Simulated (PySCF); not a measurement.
The calculation used PySCF, delta-SCF UKS SCAN, pcX-2 on the ionised atom, pcseg-1 elsewhere, spin-free X2C. Geometries: PBE0-D3(BJ)/def2-SVP; isolated species, one conformer each. Values against the vacuum level.

(1) Order these sites by rising C 1s binding energy.
A. Carbon in `N#[C][ZnH]`
B. C4 in `[O:1]=[S:2]1(=[O:3])[CH:4]=[CH:5][C@@H:6]([NH:7][SiH3:8])[CH2:9]1`
C. C2 in `[CH2:1]=[CH:2][C+:3]([CH3:4])[CH3:5]`
D. C2 in `[CH3:1][C:2]([AlH3-:3])=[S:4]`

(2) Rank by computed Si 1s binding energy, lowest first.
A. Silicon in `CS[SiH2][AsH2]`
B. Si2 in `[OH:1][SiH2:2][NH:3][SiH3:4]`
C. Silicon in `O=S1(=O)C=C[C@@H](N[SiH3])C1`

Results:

(1) D (286.37 eV), B (291.20 eV), A (291.60 eV), C (296.61 eV).

From the lowest up, the atoms are bonded to: S (double bond), C and Al in a species of charge -1 (286.37); S, C (double bond) and H (291.20); N (triple bond) and Zn (291.60); C (double bond), C and H in a species of charge +1 (296.61).

(2) A (1846.67 eV), C (1847.21 eV), B (1847.51 eV).

From the lowest up, the atoms are bonded to: S, 2 H and As (1846.67); N and 3 H (1847.21); O, N and 2 H (1847.51).

1 of these hole states is spin-contaminated (⟨S²⟩ 0.97, against 0.75; counted from 0.85) and less certain. The basis sets have no added diffuse functions, a weakness for anions.

Cost: 6 timed runs behind this (inputs of 4 to 18 atoms) took 2.9 s to 5.3 min of wall time each (median 27 s), on one thread of AMD EPYC 9R45 or Intel Xeon Platinum 8488C (where recorded). Some hosts were shared with other jobs.
